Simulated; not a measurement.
Total energies of FeCl naphthalocyanine (C₄₈H₂₄ClFeN₈) from the program at PBE0-D4/def2-TZVP, gas phase (1 Eh = 27.2114 eV = 2625.5 kJ/mol). The reference geometry is relaxed at PBE-D4/def2-SVP.

```json
{"state": "charge 0 sextet", "geometry": "reference", "energy (Eh)": "-4003.68231"}
{"state": "charge 1 septet", "geometry": "reference", "energy (Eh)": "-4003.46814"}
{"state": "charge -1 quintet", "geometry": "reference", "energy (Eh)": "-4003.78809"}
{"state": "charge 0 quartet", "geometry": "relaxed at PBE-D4/def2-SVP", "energy (Eh)": "-4003.68347"}
{"state": "free C atom (triplet)", "geometry": "–", "energy (Eh)": "-37.80537"}
{"state": "free N atom (quartet)", "geometry": "–", "energy (Eh)": "-54.54382"}
{"state": "free H atom (doublet)", "geometry": "–", "energy (Eh)": "-0.50104"}
{"state": "free Fe atom (quintet)", "geometry": "–", "energy (Eh)": "-1263.43543"}
{"state": "free Cl atom (doublet)", "geometry": "–", "energy (Eh)": "-459.99739"}
```

Single mean-field runs in def2-TZVP are fitted with def2-universal-jkfit.

Other spin states of the ions weren't run at this level and may lie lower.

Question: Work out the vertical ionisation energy to the septet.

Answer: E(charge 1 septet) − E(charge 0 sextet) = -4003.46814 − (-4003.68231) = 0.21417 Eh = 5.83 eV. For comparison, −ε of the highest occupied level of the spin that leaves is 5.02 eV at this level, 0.81 eV less.

Question: Work out the vertical electron affinity, to the quintet.

Answer: E(charge 0 sextet) − E(charge -1 quintet) = -4003.68231 − (-4003.78809) = 0.10578 Eh = 2.88 eV. The basis lacks diffuse functions, which makes affinities too small.

Question: Give the fundamental gap IE − EA, the Mulliken electronegativity (IE + EA)/2 and the hardness (IE − EA)/2.

Answer: From the values in Eh: IE − EA = 0.21417 − 0.10578 = 0.10839 Eh = 2.95 eV; (IE + EA)/2 = 4.35 eV; (IE − EA)/2 = 1.47 eV.

Question: Which of the charge 0 states is lowest, and how far above it are the others?

Answer: The quartet, but by less than the method's error, so the order isn't settled. sextet: -4003.68231 − (-4003.68347) = 0.00116 Eh = 3.0 kJ/mol.

Question: What is the binding energy per atom against free atoms?

Answer: Atoms: 48 × (-37.80537) + 8 × (-54.54382) + 24 × (-0.50104) + 1 × (-1263.43543) + 1 × (-459.99739) = -3986.46610 Eh. Binding: -3986.46610 − (-4003.68231) = 17.21621 Eh = 468.48 eV, or 5.71 eV for each of 82 atoms (no zero-point energy, no counterpoise term).

At PBE0-D4/def2-TZVP the highest occupied level of the sextet has α spin (-5.00 eV), and emptying it gives a quintet, which wasn't run; the ionisation energy to the septet shown is then probably not the lowest one.  The doublet lies 0.54 eV above the sextet at this level but is left out (⟨S²⟩ 1.33, where a pure state has 0.75).

Cost: 4 timed runs behind this (PBE0-D4/def2-TZVP single point; inputs of 82 atoms) needed 40 to 75 s of wall time each, on one NVIDIA H100 GPU, with 11 threads of AMD EPYC 7R13. Launch command: `dft run in.yaml --threads 11 --pin off --events-out ev --progress --plain --max-ram 174080MiB --backend cuda --devices 0, --max-vram 75GiB`. The hosts were shared, so the times are rough. The program was a development build.
